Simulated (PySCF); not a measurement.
Ligand exchange on a metal centre used in film growth or etching (Mo OH-CH3). Isolated molecules, 0 K electronic values unless said otherwise. One relaxed conformer stands for each flexible species; it need not be the lowest.

The numbers are results of B3LYP-D3(BJ)/def2-TZVP // BP86-D3(BJ)/def2-SVP (PySCF 2.14.0), not measurements. B3LYP has the VWN-RPA correlation part, as in Gaussian. 

```tsv
species	mean distance from the central atom to its bonded neighbours (Å)	HOMO–LUMO gap (eV)
0 of 6 OH replaced by CH3 ([Mo(OH)6])	1.927	4.66
1 of 6 OH replaced by CH3 ([Mo(OH)5(CH3)])	1.970	4.54
2 of 6 OH replaced by CH3 ([Mo(OH)4(CH3)2])	2.011	?
3 of 6 OH replaced by CH3 ([Mo(OH)3(CH3)3])	2.047	4.23
4 of 6 OH replaced by CH3	?	4.70
5 of 6 OH replaced by CH3	?	4.61
```

Some entries are withheld; supply them.


- 2 of 6 OH replaced by CH3 ([Mo(OH)4(CH3)2]), HOMO–LUMO gap (eV): 3.95
- 4 of 6 OH replaced by CH3, mean distance from the central atom to its bonded neighbours (Å): 2.086
- 5 of 6 OH replaced by CH3, mean distance from the central atom to its bonded neighbours (Å): 2.122
